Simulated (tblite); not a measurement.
Computed values, GFN2-xTB/tblite, gas phase, harmonic and unscaled. Against measured fundamentals such values can be off by several per cent, at times by over 20. Modes of hydrogen on silicon can be 10 to 20 % off. One conformer each. Open shells enter through the occupations alone, without spin polarisation, and single modes of such species can be off by tens of per cent. Thermal functions are those of the rigid rotor and harmonic oscillator, without mixing of conformers.

Problem. Order these by their ideal-gas entropy at 298.15 K and 1 bar, highest first (J/(mol K)).
A. `C1=C\C=C/C=C\C=C/1`
B. `[C@@H]([SiH3])(C(N=C)=O)C(C)C`
C. `C=CC1=CC(=C)C=C1`
D. `C1(CO[SiH2]OC1)(C(F)(F)F)F`
E. `C[C@@H]1CCS(=O)(=O)[C@@H]1C`
F. `CCO[SiH2][CH]Cl` [radical]
G. `COC(C)=O`

Solution. B (457.1), D (437.1), F (413.9), E (394.0), C (354.4), G (342.7), A (330.8).

```tsv
SMILES	atoms	mass (u)	symmetry number	modes under 300 cm⁻¹	ZPE (kJ/mol)	S translation (J/(mol K))	S rotation	S vibration	S spin	S	Cp
C=NC(=O)[C@@H]([SiH3])C(C)C	22	143.08	1	10	455.9	170.8	124.6	161.8	0.0	457.1	192.7
FC(F)(F)C1(F)CO[SiH2]OC1	17	190.01	1	8	271.2	174.3	126.2	136.6	0.0	437.1	180.4
CCO[SiH2][CH]Cl	14	123.00	1	7	263.1	168.9	119.3	120.0	5.8	413.9	136.4
C[C@@H]1CCS(=O)(=O)[C@@H]1C	21	148.06	1	7	461.1	171.2	121.1	101.7	0.0	394.0	163.4
C=CC1=CC(=C)C=C1	16	104.06	1	4	334.2	166.8	116.7	70.9	0.0	354.4	129.0
COC(C)=O	11	74.04	1	4	227.5	162.5	105.8	74.3	0.0	342.7	91.8
C1=C\C=C/C=C\C=C/1	16	104.06	4	4	336.1	166.8	104.2	59.8	0.0	330.8	124.3
```

Entropies and Cp are for 298.15 K and 1 bar.

Cost: 5 of the runs behind this (GFN2-xTB harmonic vibrations; inputs of 14 to 22 atoms) needed 0.35 to 1.3 s of wall time each (median 0.73 s), on one thread of various Arm Neoverse and Intel Xeon processors. The hosts were shared with other jobs, which can slow a run.
